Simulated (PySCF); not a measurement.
## C7H8Cl: g tensor and hyperfine couplings

Compound: C₇H₈Cl (doublet state).
Geometry (GFN2-xTB, Å), atoms numbered from 1 in this order:
```
atom  x, y, z in Å
C1     1.932    1.031    0.265
C2     0.596    0.387    0.095
C3     0.561   -1.083   -0.183
C4    -0.811   -1.642   -0.342
C5    -1.920   -0.873   -0.237
C6    -1.835    0.504    0.027
C7    -0.571    1.087    0.183
Cl8   -0.509    2.795    0.505
H9     2.075    1.819   -0.475
H10    2.731    0.302    0.161
H11    2.008    1.499    1.247
H12    1.086   -1.615    0.627
H13    1.154   -1.293   -1.088
H14   -0.884   -2.700   -0.545
H15   -2.899   -1.314   -0.357
H16   -2.722    1.107    0.108
```

As a line formula: `C1(Cl)[C](C)CC=CC=1` [radical].

Level of theory: UKS B3LYP, pcH-1 on C Cl H, non-relativistic, mean-field spin-orbit, GIAO in PySCF 2.14.0. Isolated species at its GFN2-xTB geometry, gas phase. The geometry wasn't refined by DFT: couplings that depend on bond lengths, twists or pyramidal angles can differ widely from those at the functional's own minimum. The SCF solution wasn't tested for stability. ⟨S²⟩ is 0.786 where a pure state has 0.75.

| Quantity | Value |
| --- | --- |
| g1, g2, g3 | 2.00221, 2.00223, 2.00255 |
| g_iso | 2.00233 |
| Form of g | close to axial: the two nearest values differ by 7 % of g3 − g1 |
| ⟨S²⟩ | 0.7860 (exact 0.7500) |
| α and β electrons | 34, 33 |
| HOMO–LUMO gap, α and β orbitals | 4.36, 4.37 eV |
| Total energy | -731.73418 Eh |
| Basis functions | 290 |

Hyperfine couplings atom by atom, in mT; T1 to T3 are the principal values of the dipolar part; ρ(0) is the spin density at the nucleus (MHz turned into mT with g_iso):

| atom | isotope | a_iso | of which spin–orbit | T1 | T2 | T3 | Mulliken spin population | ρ(0) (bohr⁻³) |
| --- | --- | --- | --- | --- | --- | --- | --- | --- |
| C1 | 13C | -0.50 | 0.00 | -0.04 | 0.02 | 0.02 | -0.03 | -0.0125 |
| C2 | 13C | 1.40 | 0.00 | -1.24 | -1.19 | 2.43 | 0.42 | 0.0348 |
| C3 | 13C | -1.20 | 0.00 | -0.05 | -0.01 | 0.05 | -0.09 | -0.0299 |
| C4 | 13C | 1.33 | 0.00 | -1.22 | -1.14 | 2.36 | 0.43 | 0.0331 |
| C5 | 13C | -1.31 | 0.00 | -0.84 | 0.36 | 0.48 | -0.21 | -0.0327 |
| C6 | 13C | 1.73 | 0.00 | -1.58 | -1.50 | 3.08 | 0.56 | 0.0433 |
| C7 | 13C | -1.56 | 0.00 | -0.88 | 0.38 | 0.49 | -0.19 | -0.0387 |
| Cl8 | 35Cl | -0.05 | 0.00 | -0.22 | 0.06 | 0.15 | -0.01 | -0.0032 |
| H9 | 1H | 1.40 | 0.00 | -0.09 | -0.07 | 0.16 | 0.02 | 0.0088 |
| H10 | 1H | 0.03 | 0.00 | -0.07 | -0.07 | 0.14 | 0.00 | 0.0002 |
| H11 | 1H | 1.39 | 0.00 | -0.09 | -0.07 | 0.16 | 0.01 | 0.0087 |
| H12 | 1H | 5.36 | 0.00 | -0.14 | -0.01 | 0.15 | 0.06 | 0.0336 |
| H13 | 1H | 5.33 | 0.00 | -0.14 | -0.01 | 0.15 | 0.06 | 0.0334 |
| H14 | 1H | -0.99 | 0.00 | -0.57 | -0.04 | 0.61 | -0.02 | -0.0062 |
| H15 | 1H | 0.35 | 0.00 | -0.14 | -0.04 | 0.18 | 0.01 | 0.0022 |
| H16 | 1H | -1.32 | 0.00 | -0.77 | 0.00 | 0.77 | -0.03 | -0.0082 |

The Mulliken spin populations are largest on C6 (+0.56), C4 (+0.43), C2 (+0.42) and C5 (-0.21). Three atoms exceed +0.15. The positive populations add up to 1.57 and the negative ones to -0.57, together 2S = 1. The angles at C6 add up to 360.0°, so it is planar.

C2, the radical centre as drawn in `C[C]1CC=CC=C1Cl`, holds a spin population of +0.42 out of 1.

Under fast tumbling the dipolar parts average out, and these isotropic splittings remain: 2 × 1H (H12/H13, I = 1/2, 3 lines) with 5.34 mT, 1 × 1H (H16, I = 1/2, 2 lines) with 1.32 mT, 1 × 1H (H14, I = 1/2, 2 lines) with 0.99 mT, 3 × 1H (H9/H10/H11, I = 1/2, 4 lines) with 0.94 mT, 1 × 1H (H15, I = 1/2, 2 lines) with 0.35 mT and 1 × 35Cl (Cl8, I = 3/2, 4 lines) with 0.05 mT.

Class means assume fast exchange of nuclei equivalent by connectivity; if that motion is slow, each nucleus keeps its own coupling. The three 1H nuclei of mean +26.3 MHz run from 0.9 to 39.2 MHz in the frozen geometry.

Main isotope only: 35Cl (natural samples also hold 24 % 37Cl, magnetic too, which adds its own pattern).

The 13C coupling of C6 (48.6 MHz) shows only in satellite lines or after enrichment, since that isotope makes up about 1.07 % of natural carbon.

Time: 91 s of wall time (with the writing of density and orbital grids); peak memory 0.97 GiB. Hardware: Arm Neoverse V1, one thread, shared host with 64 logical CPUs at a one-minute load of 30.
